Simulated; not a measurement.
A run on C₅H₅ClF₂Hf, SMILES `[F][Hf]1234([F])([Cl])[C@H]5[C@@H]1[C@@H]2[C@@H]3[C@H]54` with other settings.

```yaml
crystal:
  periodic: [false, false, false]
  atoms:
    - {symbol: F, position_ang: [-2.650394, -0.804712, 0.068666]}
    - {symbol: Hf, position_ang: [-1.262166, 0.481043, 0.322968]}
    - {symbol: F, position_ang: [-1.416522, 1.015012, 2.149300]}
    - {symbol: Cl, position_ang: [-1.903403, 2.367651, -0.951343]}
    - {symbol: C, position_ang: [0.347393, -0.623197, -1.254632]}
    - {symbol: C, position_ang: [0.934284, 0.613361, -0.903489]}
    - {symbol: C, position_ang: [1.241250, 0.574590, 0.473156]}
    - {symbol: C, position_ang: [0.848173, -0.687566, 0.973218]}
    - {symbol: C, position_ang: [0.299239, -1.428743, -0.095887]}
    - {symbol: H, position_ang: [-0.018879, -0.897266, -2.233802]}
    - {symbol: H, position_ang: [1.093877, 1.449838, -1.566801]}
    - {symbol: H, position_ang: [1.676032, 1.377076, 1.051715]}
    - {symbol: H, position_ang: [0.929722, -1.014321, 1.999765]}
    - {symbol: H, position_ang: [-0.118617, -2.422757, -0.032845]}
basis:
  gaussian: {orbitals: def2-SVPD, point_charges: [{charge: -1.00, position_ang: [6.071, -0.690, -0.382]}]}
hamiltonian: {xc: {name: r2SCANh}}
output: {forces: true}
```

```sh
$ dft run in.yaml --threads 2 --pin off --events-out ev --progress --plain --max-ram 22528MiB --backend cpu
```

Shortened log:

```
Functional definition: r2SCANh
2131 factors; their error is unknown
mean field evaluation 1: about -24508.2452 eV, gradient 7.4e1 eV
mean field evaluation 2: about -24472.4821 eV, gradient 1.6e2 eV
mean field evaluation 4: about -24519.7026 eV, gradient 8.7e0 eV
mean field evaluation 8: about -24519.8665 eV, gradient 3.2e-1 eV
mean field evaluation 16: about -24519.8397 eV, gradient 1.4e-3 eV
mean field -24519.83972182 eV, -901.0874896325 hartree, gradient 4.0e-5 eV, S^2 0.000000; 0 other end points of the search recorded, 0 dependent functions left out
reference -24519.83974286 eV, -901.0874904057 hartree; 41, 41 occupied and 207, 207 virtual orbitals, 2131 factors
Total energy: -24519.83974286 eV, -901.0874904057 hartree
Atom 0 at    -2.650394    -0.804712     0.068666 Å, force    -0.490915    -0.391201    -0.062989 eV/Å
Atom 1 at    -1.262166     0.481043     0.322968 Å, force     0.872103    -0.157476    -0.276619 eV/Å
Atom 2 at    -1.416522     1.015012     2.149300 Å, force    -0.118062     0.163126     0.537986 eV/Å
Atom 3 at    -1.903403     2.367651    -0.951343 Å, force    -0.183351     0.352861    -0.218541 eV/Å
Atom 4 at     0.347393    -0.623197    -1.254632 Å, force    -0.092328    -0.009907    -0.095241 eV/Å
Atom 5 at     0.934284     0.613361    -0.903489 Å, force    -0.010310     0.086483    -0.016917 eV/Å
Atom 6 at     1.241250     0.574590     0.473156 Å, force    -0.019155     0.079580     0.063653 eV/Å
Atom 7 at     0.848173    -0.687566     0.973218 Å, force    -0.027489     0.036350     0.101795 eV/Å
Atom 8 at     0.299239    -1.428743    -0.095887 Å, force    -0.086456    -0.095909     0.001543 eV/Å
Atom 9 at    -0.018879    -0.897266    -2.233802 Å, force    -0.059226    -0.077986    -0.243540 eV/Å
Atom 10 at     1.093877     1.449838    -1.566801 Å, force     0.097376     0.176957    -0.157254 eV/Å
Atom 11 at     1.676032     1.377076     1.051715 Å, force     0.174292     0.151736     0.114469 eV/Å
Atom 12 at     0.929722    -1.014321     1.999765 Å, force     0.072444    -0.083769     0.230927 eV/Å
Atom 13 at    -0.118617    -2.422757    -0.032845 Å, force    -0.074049    -0.248837     0.008778 eV/Å
Dipole moment:     1.011639    -0.380227    -0.123966 e Å
```

Hardware: 2 threads of an AMD EPYC 7R13 on a shared host. Wall time 20 s, peak host memory 1.1 GiB.
